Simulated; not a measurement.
Species: Fm XIII. Configuration: [Hg] 5f6 6p2.

All-electron calculation, non-relativistic Kohn-Sham, LB94 model potential, spin-polarised, spherical densities, point nucleus; open shells are filled with parallel spins first (spin-orbit coupling, left out, can overturn this in heavy ions); relativity is left out, which matters for an element this heavy. Program: a radial shooting solver on a logarithmic mesh with Libxc functionals.

Energy parts (hartree):
part                   energy
kinetic            31290.7991
electron-nucleus  -73506.5968
Hartree            11461.4521
(The LB94 potential has no energy functional, so no total or exchange-correlation energy is given.)

Orbitals (lengths in bohr, moments of r in powers of bohr):
1s up: occ. 1; eigenvalue (hartree) -4407.473; <r> 0.01510; <r^4> 2.333e-07
1s down: occ. 1; eigenvalue (hartree) -4407.473; <r> 0.01510; <r^4> 2.333e-07
2s up: occ. 1; eigenvalue (hartree) -784.9674; <r> 0.06299; <r^4> 0.00003598
2s down: occ. 1; eigenvalue (hartree) -784.9672; <r> 0.06299; <r^4> 0.00003598
2p up: occ. 3; eigenvalue (hartree) -762.2147; <r> 0.05305; <r^4> 0.00002217
2p down: occ. 3; eigenvalue (hartree) -762.2117; <r> 0.05305; <r^4> 0.00002217
3s up: occ. 1; eigenvalue (hartree) -209.7467; <r> 0.1558; <r^4> 0.001124
3s down: occ. 1; eigenvalue (hartree) -209.7142; <r> 0.1557; <r^4> 0.001124
3p up: occ. 3; eigenvalue (hartree) -198.3197; <r> 0.1474; <r^4> 0.0009661
3p down: occ. 3; eigenvalue (hartree) -198.2914; <r> 0.1473; <r^4> 0.0009657
3d up: occ. 5; eigenvalue (hartree) -176.8782; <r> 0.1272; <r^4> 0.0006051
3d down: occ. 5; eigenvalue (hartree) -176.8619; <r> 0.1272; <r^4> 0.0006048
4s up: occ. 1; eigenvalue (hartree) -61.42528; <r> 0.3275; <r^4> 0.02039
4s down: occ. 1; eigenvalue (hartree) -61.41329; <r> 0.3277; <r^4> 0.02041
4p up: occ. 3; eigenvalue (hartree) -55.96705; <r> 0.3254; <r^4> 0.02055
4p down: occ. 3; eigenvalue (hartree) -55.95305; <r> 0.3256; <r^4> 0.02057
4d up: occ. 5; eigenvalue (hartree) -45.73138; <r> 0.3184; <r^4> 0.02032
4d down: occ. 5; eigenvalue (hartree) -45.71174; <r> 0.3186; <r^4> 0.02035
4f up: occ. 7; eigenvalue (hartree) -31.43689; <r> 0.2990; <r^4> 0.01817
4f down: occ. 7; eigenvalue (hartree) -31.40481; <r> 0.2992; <r^4> 0.01821
5s up: occ. 1; eigenvalue (hartree) -19.64557; <r> 0.6544; <r^4> 0.3148
5s down: occ. 1; eigenvalue (hartree) -19.57339; <r> 0.6535; <r^4> 0.3132
5p up: occ. 3; eigenvalue (hartree) -17.39592; <r> 0.6747; <r^4> 0.3630
5p down: occ. 3; eigenvalue (hartree) -17.32031; <r> 0.6736; <r^4> 0.3610
5d up: occ. 5; eigenvalue (hartree) -13.36828; <r> 0.7242; <r^4> 0.5067
5d down: occ. 5; eigenvalue (hartree) -13.28663; <r> 0.7228; <r^4> 0.5029
5f up: occ. 6; eigenvalue (hartree) -8.40658; <r> 0.8521; <r^4> 1.082
6s up: occ. 1; eigenvalue (hartree) -8.37181; <r> 1.269; <r^4> 4.265
5f down: occ. 0; eigenvalue (hartree) -8.31505; <r> 0.8489; <r^4> 1.067
6s down: occ. 1; eigenvalue (hartree) -8.25889; <r> 1.268; <r^4> 4.256
6p up: occ. 2; eigenvalue (hartree) -7.53588; <r> 1.340; <r^4> 5.334
6p down: occ. 0; eigenvalue (hartree) -7.42079; <r> 1.339; <r^4> 5.350

The highest occupied level is 6p up at -205.06 eV. The configuration is held as typed, so some empty levels lie below it. The density falls to 0.001 e/bohr^3 at r = 2.53 bohr. Summed over all electrons, <r^2> = 26.43 bohr^2, which gives a Langevin (diamagnetic) susceptibility term of -20.9 x 10^-6 cm^3/mol. The electron density at the nucleus is 7.242e+05 e/bohr^3. For comparison, the ionisation energy in NIST's Atomic Spectra Database is 237 eV (theoretical). In exact Kohn-Sham theory the highest level is minus the ionisation energy, but local and semilocal functionals leave it too shallow, through self-interaction and a potential that decays too fast; potentials with the right tail come closer.

Timing: the calculation behind this took 0.26 s of wall time on one thread (processor not recorded).
